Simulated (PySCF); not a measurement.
**A survey of 15N NMR shifts**

All values are calculated (PySCF 2.14.0 with density-fitted response routines): GFN2-xTB structure, PBE0/pcSseg-1 with gauge-including orbitals. Non-relativistic Hamiltonian, one computed conformer, averaged over atoms made equivalent by symmetry, fast rotation or ring inversion, in vacuum.

Shieldings were converted by a linear fit to measured shifts: 15N (scatter 6.3 ppm rms vs CH3NO2, solution or neat liquid). Occasional misses reach two or three times the rms, and more in compound classes unlike the fitted ones.

(1) Give the 15N shifts of `Cc1ccnnc1C1CCC1`, `COC1=C(F)N(C)CC1`, `C#Cc1ccnn1[C@H](C)CC`, `Cc1cc(F)[nH]n1`, `Cc1cn[nH]c1F`, `Cc1nnsc1C(F)(F)F`.

(2) Match the shifts -89.8, -287.3, -348.7 ppm to `CP(C)(C)=N`, `CN(C)C(=O)C/C=C\F`, `C=Cc1ccc(F)c[n+]1[O-]`.

## Answers

(1) 
| compound | environment | δ (ppm) |
| --- | --- | --- |
| [CH3:1][c:2]1[cH:3][cH:4][n:5][n:6][c:7]1[CH:8]1[CH2:9][CH2:10][CH2:11]1 | N5: pyridine-type ring nitrogen | 22.9 |
| [CH3:1][c:2]1[cH:3][cH:4][n:5][n:6][c:7]1[CH:8]1[CH2:9][CH2:10][CH2:11]1 | N6: pyridine-type ring nitrogen | 17.9 |
| COC1=C(F)N(C)CC1 | enamine nitrogen | -331.1 |
| [CH:1]#[C:2][c:3]1[cH:4][cH:5][n:6][n:7]1[C@H:8]([CH3:9])[CH2:10][CH3:11] | N6: pyridine-type nitrogen of an azole | -76.8 |
| [CH:1]#[C:2][c:3]1[cH:4][cH:5][n:6][n:7]1[C@H:8]([CH3:9])[CH2:10][CH3:11] | N7: pyrrole-type ring nitrogen | -160.7 |
| [CH3:1][c:2]1[cH:3][c:4]([F:5])[nH:6][n:7]1 | N7: pyridine-type nitrogen of an azole | -107.9 |
| [CH3:1][c:2]1[cH:3][c:4]([F:5])[nH:6][n:7]1 | N6: pyrrole-type ring nitrogen | -213.3 |
| [CH3:1][c:2]1[cH:3][n:4][nH:5][c:6]1[F:7] | N4: pyridine-type nitrogen of an azole | -104.3 |
| [CH3:1][c:2]1[cH:3][n:4][nH:5][c:6]1[F:7] | N5: pyrrole-type ring nitrogen | -208.7 |
| [CH3:1][c:2]1[n:3][n:4][s:5][c:6]1[C:7]([F:8])([F:9])[F:10] | N3: pyridine-type nitrogen of an azole | 50.5 |
| [CH3:1][c:2]1[n:3][n:4][s:5][c:6]1[C:7]([F:8])([F:9])[F:10] | N4: pyridine-type nitrogen of an azole | 31.2 |

(2) -89.8: C=Cc1ccc(F)c[n+]1[O-] (cationic ring nitrogen); -287.3: CN(C)C(=O)C/C=C\F (amide-type nitrogen); -348.7: CP(C)(C)=N (nitrogen bonded to P, H).

Cost: 9 timed runs behind this (PBE0/pcSseg-1 NMR shielding; inputs of 12 to 23 atoms) took 14 s to 3.2 min of wall time each (median 40 s), on one thread of various Arm Neoverse and Intel Xeon processors (where recorded). Some hosts were shared with other jobs.
